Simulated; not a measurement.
Isolated molecules relaxed with PBE0-D4/def2-TZVP; ΔE leaves out vibrations. CBS: MP2 limit from def2 TZ/QZ plus the TZ coupled-cluster correction, frozen cores. Functionals use def2-TZVPP. For Mg, Ti outer-core shells are correlated without core-valence functions, which leaves a few kJ/mol of doubt a bond. Scalar relativity is left out up to krypton. One conformer a species, not always the lowest.

`[CH3][Ti-]1([OH])([Cl])[O]C=CC=[O+]1` + `[OH][Mg][Cl]` → `[Cl][Mg-]1[O]C=CC=[O+]1` + `[CH3][Ti]([OH])([OH])[Cl]`  (substitution at a C–O bond)

```csv
species,ωB97X-V energy (Eh)
`[CH3][Ti-]1([OH])([Cl])[O]C=CC=[O+]1`,-1692.00899
`[OH][Mg][Cl]`,-736.14302
`[Cl][Mg-]1[O]C=CC=[O+]1`,-926.94095
`[CH3][Ti]([OH])([OH])[Cl]`,-1501.25478
```

(1) Work out ΔE.

Largest T1 diagnostic among the species: 0.023, so the coupled-cluster value is less sure than usual.

## Answers

(1) ΔE = (-926.94095) + (-1501.25478) − (-1692.00899) − (-736.14302) = -0.04372 Eh = -114.8 kJ/mol. CCSD(T)/CBS gives -103.8 kJ/mol.

Leaving LDA and LC-ωPBE aside and taking each functional with its dispersion term where it has one, the values, not all of them listed here, spread over 5.4 kJ/mol, from HSE06-D4 to B97M-V. LDA lies +14.0 kJ/mol from PBE without D4. The D4 term adds +8.6 kJ/mol with B3LYP and +5.2 kJ/mol with PBE0; it sums over pairs of atoms, weighted by their polarisabilities, and B3LYP, whose exchange is more repulsive, gets the larger term.

B3LYP here is the variant with VWN-RPA as its local correlation; programs differ in this.

Wall-clock times of runs on species here (4 to 16 atoms): LC-wPBE/def2-TZVPP single point (4 runs), 0.75 to 4.8 s each on 4 threads, plus one NVIDIA H100 GPU for one of the runs; CCSD(T)/def2-TZVPP single point (4 runs), 2.3 s to 9.9 min each on 4 threads, plus one NVIDIA H100 GPU for one of the runs. They ran on various AMD EPYC and Arm Neoverse processors. The hosts and some GPUs were shared with other jobs. The program was a development build.
